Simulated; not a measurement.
In III, 47 electrons, occupied as [Ar] 3d10 4s2 4p5.5 4d10 5s1 5p0.5 (fractional occupations, a model configuration). Method: Dirac Kohn-Sham, OLYP, spin-unpolarised, spherical densities, finite nucleus; open shells fill j = l - 1/2 first; Fermi nuclear charge, rms radius 4.6156 fm; computed with a radial shooting solver on a logarithmic mesh with Libxc functionals.

Normalised radial functions P(r) = r R(r) (large component), r in bohr:

r	4d5/2	5p3/2
0.003489	0.0001	0.0021
0.005549	0.0002	0.0050
0.008755	0.0008	0.0113
0.01381	0.0027	0.0243
0.02197	0.0095	0.0494
0.03466	0.0305	0.0874
0.05513	0.0894	0.1250
0.08698	0.2184	0.1116
0.1383	0.4194	-0.0140
0.2183	0.5246	-0.1769
0.3444	0.2211	-0.1126
0.5477	-0.5187	0.2176
0.8641	-1.0042	0.2505
1.374	-0.7786	-0.2473
2.168	-0.3079	-0.6497
3.448	-0.0529	-0.5181
5.441	-0.0029	-0.1655
8.584	0.0000	-0.0126
13.65	0.0000	-0.0001

4d5/2: eigenvalue -39.788 eV, 1 radial node at r = 0.402 bohr, <r> = 1.14 bohr, 90 % of the charge inside 1.77 bohr. 5p3/2 (empty): eigenvalue -16.689 eV, 3 radial nodes at r = 0.133, 0.409, 1.13 bohr, <r> = 2.85 bohr, 90 % of the charge inside 4.22 bohr.

The run behind this took 0.13 s (wall time) on one thread (processor not recorded).
